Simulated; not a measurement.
Values are calculated unless marked as measured or tabulated.
Cf LIV, 45 electrons, occupied as [Kr] 4d9 (the NIST ground configuration).

Level of theory: scalar-relativistic Kohn-Sham, exchange-only LDA, spin-polarised, spherical densities, point nucleus; open shells are filled with parallel spins first (spin-orbit coupling, left out, can overturn this in heavy ions) (a radial shooting solver on a logarithmic mesh with Libxc functionals).

Energy parts (eV):
| part | energy |
|---|---|
| total | -841177.22 |
| kinetic | 1032824.78 |
| electron-nucleus | -2035351.64 |
| Hartree | 172086.13 |
| exchange | -10736.49 |

Orbitals (lengths in bohr, moments of r in powers of bohr; <r^-3> diverges for s and p1/2; r(max) is where P^2 peaks):
| orbital | occ. | eigenvalue (eV) | <r^-3> | r(max) | <r^2> |
|---|---|---|---|---|---|
| 1s up | 1 | -138435.6 | - | 0.007190 | 0.0002172 |
| 1s down | 1 | -138435.5 | - | 0.007190 | 0.0002172 |
| 2s up | 1 | -28712.46 | - | 0.04364 | 0.003218 |
| 2s down | 1 | -28710.95 | - | 0.04364 | 0.003218 |
| 2p up | 3 | -23760.40 | 62490 | 0.03807 | 0.002992 |
| 2p down | 3 | -23759.03 | 62500 | 0.03807 | 0.002992 |
| 3s up | 1 | -9351.740 | - | 0.1238 | 0.02036 |
| 3s down | 1 | -9350.700 | - | 0.1238 | 0.02036 |
| 3p up | 3 | -7990.452 | 15870 | 0.1281 | 0.02231 |
| 3p down | 3 | -7989.335 | 15870 | 0.1281 | 0.02231 |
| 3d up | 5 | -6951.402 | 1656 | 0.1049 | 0.01856 |
| 3d down | 5 | -6949.973 | 1655 | 0.1049 | 0.01856 |
| 4s up | 1 | -4156.721 | - | 0.2658 | 0.08313 |
| 4s down | 1 | -4153.471 | - | 0.2658 | 0.08314 |
| 4p up | 3 | -3671.137 | 5199 | 0.2834 | 0.09460 |
| 4p down | 3 | -3667.955 | 5197 | 0.2834 | 0.09463 |
| 4d up | 5 | -3261.539 | 533.0 | 0.2797 | 0.09539 |
| 4d down | 4 | -3258.331 | 532.8 | 0.2797 | 0.09543 |

The highest occupied level is 4d down at -3258.3 eV. The density falls to 0.001 e/bohr^3 at r = 0.83 bohr. Summed over all electrons, <r^2> = 1.978 bohr^2, which gives a Langevin (diamagnetic) susceptibility term of -1.57 x 10^-6 cm^3/mol. For comparison, the ionisation energy in NIST's Atomic Spectra Database is 3261 eV (theoretical). In exact Kohn-Sham theory the highest level is minus the ionisation energy, but local and semilocal functionals leave it too shallow, through self-interaction and a potential that decays too fast; potentials with the right tail come closer. Spin moment in Bohr magnetons: 1.

The run behind this took 0.22 s of wall time on one thread (processor not recorded).
